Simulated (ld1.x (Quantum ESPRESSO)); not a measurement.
**Am TM semilocal: all-electron and pseudo phase curves**

Am, norm-conserving Troullier–Martins (semilocal form), made with ld1.x (Quantum ESPRESSO) 7.5 (LDA (PZ), scalar-relativistic). Core [Xe] 4f14 5d10, reference 5f6.5 6s2 6p6 6d0.5 7s2 7p0. Waves: 6s (bound): rc 1.85 bohr; 6d (bound): rc 2.30 bohr; 5f (bound): rc 1.65 bohr; 6p (bound): rc 2.70 bohr. Local part: the p channel. Core correction: none.

Occupied shells without a wave of their own: 7s. They enter only through the test configuration that unscreens the potential.

The phase is arctan(r·u′/u) with u = r·R(r), unwrapped; energies in Ry, scanned from -6 to 5 Ry. A pole is an energy at which the radial function vanishes at the test radius. The pseudo phase is shifted by a multiple of π to meet the all-electron one at the reference energy, and phase errors are pseudo minus all-electron; the curves can meet again beyond the range given. Levels narrower than the energy grid can be missing from the lists of poles.

**Question.** For each channel, where are the poles, and over which energies does the pseudopotential scatter like the atom?

**Answer.**

| channel | radius (bohr) | reference energy (Ry) | poles, all-electron | poles, pseudo | unbroken range about the reference energy with phases within 0.05 rad | phase error 1 Ry above the reference energy (rad) |
| --- | --- | --- | --- | --- | --- | --- |
| s | 2.94 | -3.87 | -3.82, 2.54 | -3.82, 1.86 | below -0.8 | -0.001 |
| p | 2.94 | -1.78 | -1.55, 4.48 | -1.55, 3.32 | below 0.0 | -0.012 |
| d | 2.94 | -0.13 | 0.98 | 0.97 | below 2.9 | -0.002 |
| f | 2.94 | -0.32 | -0.23, 4.13 | -0.23, 4.25 | below 1.6 | +0.003 |

The potential misses its own reference levels by up to 0.4 eV.

Phases in the s channel:

| E (Ry) | all-electron | pseudo |
| --- | --- | --- |
| -6.00 | 1.414 | 1.414 |
| -5.74 | 1.409 | 1.409 |
| -5.48 | 1.403 | 1.403 |
| -5.22 | 1.397 | 1.396 |
| -4.96 | 1.388 | 1.388 |
| -4.70 | 1.377 | 1.377 |
| -4.44 | 1.359 | 1.359 |
| -4.18 | 1.318 | 1.318 |
| -3.92 | 0.002 | -0.002 |
| -3.66 | -1.697 | -1.698 |
| -3.40 | -1.743 | -1.743 |
| -3.14 | -1.765 | -1.766 |
| -2.88 | -1.784 | -1.785 |
| -2.62 | -1.802 | -1.804 |
| -2.36 | -1.822 | -1.824 |
| -2.10 | -1.845 | -1.848 |
| -1.84 | -1.873 | -1.878 |
| -1.58 | -1.909 | -1.917 |
| -1.32 | -1.958 | -1.971 |
| -1.06 | -2.026 | -2.050 |
| -0.80 | -2.130 | -2.178 |
| -0.54 | -2.305 | -2.413 |
| -0.28 | -2.631 | -2.885 |
| -0.02 | -3.204 | -3.592 |
| 0.24 | -3.807 | -4.093 |
| 0.50 | -4.166 | -4.343 |
| 0.76 | -4.358 | -4.479 |
| 1.02 | -4.470 | -4.564 |
| 1.28 | -4.544 | -4.623 |
| 1.54 | -4.596 | -4.668 |
| 1.80 | -4.635 | -4.704 |
| 2.06 | -4.667 | -4.736 |
| 2.32 | -4.693 | -4.766 |
| 2.58 | -4.716 | -4.795 |
| 2.84 | -4.737 | -4.827 |
| 3.10 | -4.756 | -4.863 |
| 3.36 | -4.775 | -4.909 |
| 3.62 | -4.794 | -4.972 |
| 3.88 | -4.814 | -5.072 |
| 4.14 | -4.836 | -5.260 |
| 4.40 | -4.861 | -5.709 |
| 4.66 | -4.891 | -6.628 |
| 4.92 | -4.928 | -7.240 |

Cost: the calculation behind this took 2.8 s on one thread (processor not recorded).
